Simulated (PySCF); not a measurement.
Isomers of C4H10OSi2.

All values: CAM-B3LYP/def2-SVPD (PySCF) at GFN2-xTB geometries, gas phase, one conformer each. Core orbitals are frozen in the response; Δα² is half the sum of the squared differences of the principal polarisabilities.

(1) Rank by HOMO energy, highest first.
A. `[CH2:1]=[CH:2][C@@H:3]1[CH2:4][Si@@H:5]([OH:6])[SiH2:7]1` with C1–C2–C3–C4 -138°, C4–Si5–O6–H 47°
B. `[OH:1][CH2:2][CH2:3][C:4]1=[CH:5][SiH2:6][SiH2:7]1` with H–O1–C2–C3 45°, O1–C2–C3–C4 -65°, C2–C3–C4–C5 95°
C. `[OH:1][SiH2:2][Si@H:3]1[CH:4]=[CH:5][CH2:6][CH2:7]1` with H–O1–Si2–Si3 59°, O1–Si2–Si3–C4 111°, Si2–Si3–C4–C5 130°, C4–C5–C6–C7 -16°, C5–C6–C7–Si3 22°, Si2–Si3–C7–C6 -139°

(2) Rank by mean static polarisability, lowest first.
A. `[OH:1][SiH2:2][Si@H:3]1[CH:4]=[CH:5][CH2:6][CH2:7]1` with H–O1–Si2–Si3 59°, O1–Si2–Si3–C4 111°, Si2–Si3–C4–C5 130°, C4–C5–C6–C7 -16°, C5–C6–C7–Si3 22°, Si2–Si3–C7–C6 -139°
B. `[CH2:1]1[CH2:2][C:3]12[CH2:4][SiH2:5][O:6][SiH2:7]2` with C1–C2–C3–C4 -108°, C2–C3–C4–Si5 -123°, C3–C4–Si5–O6 -16°, C4–Si5–O6–Si7 6°
C. `[CH2:1]=[CH:2][C@@H:3]1[CH2:4][Si@@H:5]([OH:6])[SiH2:7]1` with C1–C2–C3–C4 -138°, C4–Si5–O6–H 47°

(3) Rank by polarisability anisotropy Δα, highest first.
A. `[OH:1][CH2:2][CH2:3][C:4]1=[CH:5][SiH2:6][SiH2:7]1` with H–O1–C2–C3 45°, O1–C2–C3–C4 -65°, C2–C3–C4–C5 95°
B. `[CH2:1]1[CH2:2][C:3]12[CH2:4][SiH2:5][O:6][SiH2:7]2` with C1–C2–C3–C4 -108°, C2–C3–C4–Si5 -123°, C3–C4–Si5–O6 -16°, C4–Si5–O6–Si7 6°
C. `[OH:1][SiH2:2][Si@H:3]1[CH:4]=[CH:5][CH2:6][CH2:7]1` with H–O1–Si2–Si3 59°, O1–Si2–Si3–C4 111°, Si2–Si3–C4–C5 130°, C4–C5–C6–C7 -16°, C5–C6–C7–Si3 22°, Si2–Si3–C7–C6 -139°

Results:

(1) A (-8.04 eV), C (-8.49 eV), B (-9.07 eV).

(2) B (13.67 Å³), A (15.08 Å³), C (15.61 Å³).

(3) C (5.64 Å³), A (5.08 Å³), B (2.50 Å³).

All values together:

```json
{"SMILES": "OCCC1=C[SiH2][SiH2]1", "μ (D)": "1.78", "HOMO (eV)": "-9.07", "LUMO (eV)": "0.42", "α (Å³)": "15.61", "Δα (Å³)": "5.08"}
{"SMILES": "C=C[C@@H]1C[Si@@H](O)[SiH2]1", "μ (D)": "1.23", "HOMO (eV)": "-8.04", "LUMO (eV)": "0.22", "α (Å³)": "15.61", "Δα (Å³)": "5.83"}
{"SMILES": "C1CC12C[SiH2]O[SiH2]2", "μ (D)": "1.74", "HOMO (eV)": "-9.16", "LUMO (eV)": "0.94", "α (Å³)": "13.67", "Δα (Å³)": "2.50"}
{"SMILES": "O[SiH2][Si@H]1C=CCC1", "μ (D)": "1.73", "HOMO (eV)": "-8.49", "LUMO (eV)": "0.36", "α (Å³)": "15.08", "Δα (Å³)": "5.64"}
```

Conformers: `[OH:1][CH2:2][CH2:3][C:4]1=[CH:5][SiH2:6][SiH2:7]1` with H–O1–C2–C3 45°, O1–C2–C3–C4 -65°, C2–C3–C4–C5 95°; `[CH2:1]=[CH:2][C@@H:3]1[CH2:4][Si@@H:5]([OH:6])[SiH2:7]1` with C1–C2–C3–C4 -138°, C4–Si5–O6–H 47°; `[CH2:1]1[CH2:2][C:3]12[CH2:4][SiH2:5][O:6][SiH2:7]2` with C1–C2–C3–C4 -108°, C2–C3–C4–Si5 -123°, C3–C4–Si5–O6 -16°, C4–Si5–O6–Si7 6°; `[OH:1][SiH2:2][Si@H:3]1[CH:4]=[CH:5][CH2:6][CH2:7]1` with H–O1–Si2–Si3 59°, O1–Si2–Si3–C4 111°, Si2–Si3–C4–C5 130°, C4–C5–C6–C7 -16°, C5–C6–C7–Si3 22°, Si2–Si3–C7–C6 -139°.

Timing: 4 timed runs behind this (TDDFT CAM-B3LYP/def2-SVPD; inputs of 17 atoms) took 67 s to 2.1 min of wall time each, on one thread of various Arm Neoverse and Intel Xeon processors. The hosts were shared, so the times are rough.
